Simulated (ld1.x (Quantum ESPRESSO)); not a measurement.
Which change was made? (U, TM)

```
Element                 : uranium
Generator               : ld1.x (Quantum ESPRESSO) 7.5
Type                    : norm-conserving Troullier–Martins (Kleinman–Bylander form)
Functional              : PBE
Relativity              : scalar-relativistic
Frozen core             : [Xe] 4f14 5d10
Valence charge          : 14
Reference configuration : 5f3 6s2 6p6 6d1 7s1.5 7p0 (charge +0.5)
Partial waves           : 6p (bound): rc 2.20 bohr; 6d (bound): rc 3.30 bohr; 5f (bound): rc 1.05 bohr; 6s (bound): rc 1.50 bohr
Local potential         : the s channel
Core correction         : none
```

Occupied shells without a wave of their own: 7s. They enter only through the test configuration that unscreens the potential.

Cutoffs, loose and tight: the cutoffs (Ry, on a coarse ladder) from which the occupation-weighted sum of valence levels, in a spherical-Bessel basis at the reference potential, stays within 10 and 1 mRy of its value at 400 Ry. They do not see the model core or the augmentation charge, which bear on the density cutoff. Test errors are all-electron minus pseudo excitation energies from the reference, over the configurations 5f3 6s2 6p6 6d1 7s2 7p0; 5f3 6s2 6p6 6d1 7s1 7p0; 5f3 6s2 6p6 6d1 7s0 7p0; 5f3 6s2 6p6 6d0 7s0 7p0; 5f3 6s2 6p5 6d1 7s2 7p0; 5f3 6s2 6p6 6d2 7s0 7p0; 5f4 6s2 6p6 6d0 7s2 7p0; variants that change the core or the reference have their own tests. The largest error is taken over the tests solved by every variant that gives reliable tests at all, those not shown here included: 5f3 6s2 6p5 6d1 7s2 7p0; 5f3 6s2 6p6 6d0 7s0 7p0; 5f3 6s2 6p6 6d1 7s0 7p0; 5f3 6s2 6p6 6d1 7s1 7p0; 5f3 6s2 6p6 6d1 7s2 7p0; 5f3 6s2 6p6 6d2 7s0 7p0.

The base gives: outcome: generated; cutoff, loose: 160 Ry; cutoff, tight: 180 Ry; bound ghosts: none; largest test error (meV): -228.

(1) After one change the result is: outcome: generated; cutoff, loose: 200 Ry; cutoff, tight: 230 Ry; bound ghosts: none; largest test error (meV): -307. Which change was it?
A. all radii scaled by about 1.38 (s 2.08, p 3.04, d 4.56, f 1.46 bohr)
B. all radii scaled by about 0.91 (s 1.36, p 2.00, d 3.00, f 0.96 bohr)
C. all radii scaled by about 1.25 (s 1.88, p 2.74, d 4.12, f 1.32 bohr)

Results:

(1) B. The others give: all radii scaled by about 1.25 (s 1.88, p 2.74, d 4.12, f 1.32 bohr) → outcome: failed: run_pseudo: Errors in PS-KS equation | all radii scaled by about 1.38 (s 2.08, p 3.04, d 4.56, f 1.46 bohr) → outcome: failed: the pseudo-atom did not reach self-consistency.

Timing: 4 timed runs behind this (2 unconverged or failed) lasted 0.78 to 4.3 s of wall time each, on one thread (processor not recorded).
